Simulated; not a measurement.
`FC(F)(F)C[O][AlH2]` + `[SiH3]S` → `[AlH2][O]CS[SiH3]` + trifluoromethane  (substitution at a C–C bond)

Calculated with an electronic-structure code (gas phase, PBE0-D4/def2-TZVP geometries, no zero-point term in ΔE). CCSD(T)/CBS adds triple-zeta CCSD(T) − MP2 to the extrapolated MP2 energy (def2 sets, frozen cores). This one scheme is used for every species. DFT in def2-TZVPP. B3LYP here is the variant with VWN-RPA as its local correlation; programs differ in this. One conformer a species, not always the lowest. Close contacts that the SMILES don't draw, and that count in the energies: Al···F 2.25 Å in `FC(F)(F)C[O][AlH2]`; S···Al 2.50 Å in `[AlH2][O]CS[SiH3]`.

```tsv
level	ΔE (kcal/mol)	difference from CCSD(T)/CBS
r2SCAN-D4	1.3	-0.9
B3LYP-D4	1.2	-1.0
ωB97M-V	3.6	1.4
HF/def2-TZVPP	7.5	5.3
SCS-MP2/def2-TZVPP	2.1	-0.1
CCSD(T)/def2-TZVPP	2.6	0.4
HF/def2-QZVPP	7.6	5.4
MP2/def2-QZVPP	0.7	-1.5
SCS-MP2/def2-QZVPP	1.9	-0.3
CCSD/CBS(def2)	3.6	1.4
CCSD(T)/CBS	2.2	0
```

Largest T1 diagnostic among the species: 0.013.

From PBE to PBE0 (25 % exact exchange), in def2-TZVPP and without D4, ΔE moves by +1.4 kcal/mol. The D4 term adds −2.4 kcal/mol with B3LYP and −1.3 kcal/mol with PBE0; it sums over pairs of atoms, weighted by their polarisabilities, and B3LYP, whose exchange is more repulsive, gets the larger term. In def2-TZVPP, CCSD(T) changes the Hartree–Fock value by −4.9 kcal/mol (the triples alone add −1.4 kcal/mol) and MP2 changes it by −6.6 kcal/mol.

CCSD(T)/CBS has its own doubt, a few kJ/mol and more with outer-core shells, so smaller differences from it don't rank the levels.

Wall times of runs on species here (5 to 12 atoms): PBE0-D4/def2-TZVPP single point (4 runs), 0.65 to 4.9 s each; r2SCAN-D4/def2-TZVPP single point (4 runs), 1.4 to 7.5 s each; PBE0-D4/def2-TZVP relaxation (4 runs), 3.8 to 61 s each; CCSD(T)/def2-TZVPP single point (4 runs), 4.3 s to 8.7 min each. They ran on 2 to 4 threads of Arm Neoverse V1 or Arm Neoverse V2 (where recorded). Some hosts were shared with other jobs. The program was a development build.
